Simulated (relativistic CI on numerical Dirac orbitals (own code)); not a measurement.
## What each ingredient does to the levels of Sg⁷⁷⁺

Base calculation: Dirac-Coulomb-Breit CI, separate exchange-only KLI orbitals for each configuration, QED by a radiative potential, unscaled Slater integrals.

Configuration list (outside the closed core [Ar]): 3d10 4s, 3d10 4p, 3d10 4d, 3d10 4f, 3d10 5s, 3d10 5p, 3d10 5d, 3d10 5f, 3d10 5g, 3d9 4s2, 3d9 4p2, 3d8 4s 4p2, 3d10 6s, 3d9 4p 4d, 3d10 6p, 3d9 4s 4p. Levels of other configurations are missing.

The lowest level and the first level of each name with at least 55 % of one term (blank where a level has no safe partner in the second run):

```tsv
Level	Base (eV)	Shift (eV)
3d10 4s 2S_1/2	0.00	0.00
3d10 4p 2P°_1/2	190.08	-4.84
3d10 4p 2P°_3/2	900.05	+1.84
3d10 4d 2D_3/2	1163.16	+3.00
3d10 4d 2D_5/2	1297.41	+5.11
3d10 4f 2F°_5/2	1566.27	+6.20
3d10 4f 2F°_7/2	1608.84	+7.69
3d10 5s 2S_1/2	2769.67	+4.99
3d10 5p 2P°_1/2	2862.76	+2.60
3d10 5p 2P°_3/2	3201.90	+5.52
3d10 5d 2D_3/2	3329.65	+6.14
3d10 5d 2D_5/2	3396.03	+7.26
3d10 5f 2F°_5/2	3517.07	+7.87
3d10 5f 2F°_7/2	3540.54	+8.49
```

At this charge energies of transitions that change n are usually good to better than 1 %, and those within a shell (Δn = 0) to a few per cent.

Question: One thing was changed in a second run, which moved the levels as shown. Which?
A. configuration mixing switched off
B. Breit term removed
C. QED terms removed
D. P86 correlation estimate

Answer: B. Breit term removed. The Breit term mainly narrows fine-structure intervals, so removing it widens them.

LS names give the leading component of a level, which can be under half, so a name can repeat, a term be missing and a line seem to break the LS rules.

Of two timed runs behind this, the shorter took 0.65 s of wall time and the longer 0.97 s, on one thread (processor not recorded).
